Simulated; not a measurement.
Ideal-gas functions of CH4AlFSi (`[F][Al]1[CH2][SiH2]1`) at 298.15 K and 1 bar, from a frequency run at PBE0-D4/def2-TZVP.

Molar mass 90.11 g/mol, point group C1 (symmetry number 1), electronic degeneracy 1, moments of inertia 39.171, 209.761, 240.036 u Å². Harmonic wavenumbers (cm⁻¹, unscaled): 127, 174, 216, 367, 415, 490, 579, 628, 752, 852, 865, 899, 939, 1345, 2195, 2212, 3022, 3148.

Use S(trans) = R[1.5 ln M + 2.5 ln T − 1.1517]; rotational temperatures θ = 24.2544 K / I; S(rot) = R[ln(√π/σ · √(T³/θAθBθC)) + 1.5]; for each mode x = 1.438777 ν̃/T, S = R[x/(eˣ − 1) − ln(1 − e⁻ˣ)] and H = RT x/(eˣ − 1); 1 cm⁻¹ = 0.0119627 kJ/mol; R = 8.31446 J/(mol·K).

By hand: the entropy, in J/(mol·K).

Translation 165.0. Rotation: θ = 0.6192, 0.1156, 0.101 K, giving 108.8. Vibration, mode by mode: 12.51, 10.01, 8.34, 4.57, 3.80, 2.86, 2.04, 1.69, 1.05, 0.71, 0.67, 0.59, 0.50, 0.09, 0.00, 0.00, 0.00, 0.00, in all 49.4. Electronic 0.0. Sum 323.2 J/(mol·K).

By hand: H − E and G − E in kJ/mol, counted from the electronic energy.

Zero-point energy ½ × 19225 × 0.0119627 = 115.0; thermal vibration 8.8; translation, rotation and pV give 4 RT = 9.9. H − E = 133.7 kJ/mol, and G − E = 133.7 − 298.15 × 323.2/1000 = 37.3 kJ/mol.

Vibration gives 15 % of the entropy, 12.5 J/(mol·K) of it from the mode under 150 cm⁻¹: soft modes count most, and the harmonic formula is weakest for them. The sum counts one conformer and one mirror image; others add a mixing term.

Wall times of runs on this molecule (8 atoms): PBE0-D4/def2-TZVP relaxation, 18 s; PBE0-D4/def2-TZVP vibrational analysis, 54 s. They ran on 2 threads of Intel Xeon 6975P-C. The hosts were shared with other jobs. The program was a development build.
